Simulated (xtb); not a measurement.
HOSi, charge +1, quintet, geometry from GFN2-xTB of the parent state (a state made from the parent by changing its charge; the spin is typed, not shown lowest); GFN2-xTB (xtb 6.7.1).

The xtb input:
```
$ xtb mol.xyz --gfn 2 --chrg 1 --uhf 4 --json

# file mol.xyz
3

O     -0.00000000    -0.00000000    -1.02917939
Si     0.00000000     0.00000000     0.45228432
H      0.00000000     0.00000000     1.90145462
```

Output, abridged:

```
   ID    Z sym.   atoms
    1    8 O      1
    2   14 Si     2
    3    1 H      3

           -------------------------------------------------
          |                Calculation Setup                |
           -------------------------------------------------

           -------------------------------------------------
          |                 G F N 2 - x T B                 |
           -------------------------------------------------

          ...................................................
          :                      SETUP                      :
          :.................................................:
          :  # basis functions                  15          :
          :  # atomic orbitals                  14          :
          :  # shells                            6          :
          :  # electrons                        10          :
          :  max. iterations                   250          :
          :  Hamiltonian                  GFN2-xTB          :
          :  restarted?                      false          :
          :  GBSA solvation                  false          :
          :  PC potential                    false          :
          :  electronic temp.          300.0000000     K    :
          :  accuracy                    1.0000000          :
          :  -> integral cutoff          0.2500000E+02      :
          :  -> integral neglect         0.1000000E-07      :
          :  -> SCF convergence          0.1000000E-05 Eh   :
          :  -> wf. convergence          0.1000000E-03 e    :
          :  Broyden damping             0.4000000          :
          :  net charge                          1          :
          :  unpaired electrons                  4          :
          ...................................................

 iter      E             dE          RMSdq      gap      omega  full diag
   1     -5.2939395 -0.529394E+01  0.158E+01    0.00       0.0  T
   2     -5.3789447 -0.850052E-01  0.459E+00    0.13       1.0  T
   3     -5.3734596  0.548509E-02  0.493E+00    0.00       1.0  T
   4     -5.3863446 -0.128849E-01  0.197E+00    0.08       1.0  T
   5     -5.3885490 -0.220449E-02  0.453E-01    0.03       1.0  T
   6     -5.3885674 -0.183848E-04  0.312E-01    0.03       1.0  T
   7     -5.3885125  0.548920E-04  0.330E-01    0.02       1.0  T
   8     -5.3884083  0.104283E-03  0.438E-01    0.04       1.0  T
   9     -5.3885822 -0.173967E-03  0.114E-02    0.03       5.1  T
  10     -5.3885819  0.272221E-06  0.201E-02    0.03       2.9  T
  11     -5.3885821 -0.202565E-06  0.120E-02    0.03       4.8  T
  12     -5.3885822 -0.852774E-07  0.736E-03    0.03       7.8  T
  13     -5.3885823 -0.509847E-07  0.275E-04    0.03     209.6  T
  14     -5.3885823 -0.683666E-10  0.123E-05    0.03    4682.5  T

   *** convergence criteria satisfied after 14 iterations ***

         :::::::::::::::::::::::::::::::::::::::::::::::::::::
         ::                     SUMMARY                     ::
         :::::::::::::::::::::::::::::::::::::::::::::::::::::
         :: total energy              -5.332982881805 Eh    ::
         :: gradient norm              0.254172619367 Eh/a0 ::
         :: HOMO-LUMO gap              0.030352826224 eV    ::
         ::.................................................::
         :: SCC energy                -5.388582292037 Eh    ::
         :: -> isotropic ES            0.138946611696 Eh    ::
         :: -> anisotropic ES         -0.005023943013 Eh    ::
         :: -> anisotropic XC         -0.001155667965 Eh    ::
         :: -> dispersion             -0.000476553872 Eh    ::
         :: repulsion energy           0.055599410231 Eh    ::
         :: add. restraining           0.000000000000 Eh    ::
         :: total charge               1.000000000561 e     ::
         :::::::::::::::::::::::::::::::::::::::::::::::::::::

           -------------------------------------------------
          |                Property Printout                |
           -------------------------------------------------

    * Orbital Energies and Occupations

         #    Occupation            Energy/Eh            Energy/eV
      -------------------------------------------------------------
         1        2.0000           -1.0827026             -29.4618
         2        2.0000           -0.9318471             -25.3568
         3        1.5000           -0.8538566             -23.2346
         4        1.5000           -0.8538566             -23.2346
         5        1.0000           -0.8044717             -21.8908
         6        0.7556           -0.5181738             -14.1002
         7        0.7556           -0.5181738             -14.1002 (HOMO)
         8        0.4887           -0.5170584             -14.0699 (LUMO)
         9                         -0.3700902             -10.0707
        10                         -0.3700902             -10.0707
        11                         -0.2516459              -6.8476
        12                         -0.2516459              -6.8476
        13                          0.1293797               3.5206
        14                          1.2203124              33.2064
      -------------------------------------------------------------
                  HL-Gap            0.0011154 Eh            0.0304 eV
             Fermi-level           -0.6854789 Eh          -18.6528 eV

     #   Z          covCN         q      C6AA      α(0)
     1   8 O        0.771     0.232    12.358     4.712
     2  14 Si       1.693     0.360   186.722    29.049
     3   1 H        0.922     0.408     0.462     1.063

 Mol. C6AA /au·bohr⁶  :        308.590741
 Mol. C8AA /au·bohr⁸  :      17495.576762
 Mol. α(0) /au        :         34.824293

Wiberg/Mayer (AO) data.
largest (>0.10) Wiberg bond orders for each atom

 ---------------------------------------------------------------------------
     #   Z sym  total        # sym  WBO       # sym  WBO       # sym  WBO
 ---------------------------------------------------------------------------
     1   8 O    1.359 --     2 Si   1.267
     2  14 Si   1.716 --     1 O    1.267     3 H    0.449
     3   1 H    0.540 --     2 Si   0.449
 ---------------------------------------------------------------------------

Topologies differ in total number of bonds
Writing topology from bond orders to xtbtopo.mol

molecular dipole:
                 x           y           z       tot (Debye)
 q only:        0.000       0.000       1.322
   full:       -0.000      -0.000       1.127       2.865
molecular quadrupole (traceless):
                xx          xy          yy          xz          yz          zz
 q only:       -3.203       0.000      -3.203       0.000       0.000       6.407
  q+dip:       -3.011       0.000      -3.011      -0.000      -0.000       6.022
   full:       -2.452       0.000      -2.452      -0.000      -0.000       4.904

           -------------------------------------------------
          | TOTAL ENERGY               -5.332982881805 Eh   |
          | GRADIENT NORM               0.254172619367 Eh/α |
          | HOMO-LUMO GAP               0.030352826224 eV   |
           -------------------------------------------------

normal termination of xtb
```
